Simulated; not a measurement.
```yaml
crystal:
  periodic: [false, false, false]
  atoms:
    - {symbol: C, position_ang: [1.889371, -1.685416, -0.125884]}
    - {symbol: C, position_ang: [0.739401, -0.735335, -0.257986]}
    - {symbol: C, position_ang: [0.125727, -0.516800, -1.489646]}
    - {symbol: C, position_ang: [-0.921713, 0.381734, -1.626414]}
    - {symbol: C, position_ang: [-1.386046, 1.086433, -0.529512]}
    - {symbol: C, position_ang: [-0.774162, 0.860911, 0.689672]}
    - {symbol: N, position_ang: [-1.254457, 1.592036, 1.867662]}
    - {symbol: O, position_ang: [-2.167670, 2.372618, 1.708349]}
    - {symbol: O, position_ang: [-0.708321, 1.371418, 2.927009]}
    - {symbol: C, position_ang: [0.271031, -0.031280, 0.843818]}
    - {symbol: H, position_ang: [1.811846, -2.504192, -0.843015]}
    - {symbol: H, position_ang: [1.939828, -2.110794, 0.877330]}
    - {symbol: H, position_ang: [2.837870, -1.173266, -0.313716]}
    - {symbol: H, position_ang: [0.475435, -1.064577, -2.358537]}
    - {symbol: H, position_ang: [-1.382600, 0.531536, -2.595362]}
    - {symbol: H, position_ang: [-2.201962, 1.791966, -0.599034]}
    - {symbol: H, position_ang: [0.706403, -0.166994, 1.825267]}
basis:
  gaussian: {orbitals: def2-TZVP, point_charges: [{charge: 2.00, position_ang: [7.613, -0.833, 0.749]}]}
hamiltonian: {xc: {name: wB97X}}
```

```sh
$ dft run in.yaml --threads 2 --pin off --events-out ev --progress --plain --max-ram 22528MiB --backend cuda --devices 0, --max-vram 18GiB
```

Shortened log:

```
Functional definition: wB97X
2025 factors; their error is unknown
501 factors; integrals over basis functions are off by at most 7.8e-6 eV
mean field evaluation 1: about -12947.1899 eV, gradient 6.8e1 eV
mean field evaluation 2: about -12947.0706 eV, gradient 7.6e1 eV
mean field evaluation 4: about -12955.9282 eV, gradient 3.5e0 eV
mean field evaluation 8: about -12955.9615 eV, gradient 3.0e-1 eV
mean field evaluation 16: about -12955.9468 eV, gradient 2.2e-3 eV
mean field -12955.94678050 eV, -476.1222623273 hartree, gradient 4.2e-5 eV, S^2 0.000000; 0 other end points of the search recorded, 0 dependent functions left out
reference -12955.94674398 eV, -476.1222609852 hartree; 36, 36 occupied and 316, 316 virtual orbitals, 2025 factors
Total energy: -12955.94674398 eV, -476.1222609852 hartree
```

Run time 2.8 s (2 threads of an AMD EPYC 7R13 on a shared host and a share of an NVIDIA H100 80 GB); peak host memory 0.98 GiB.
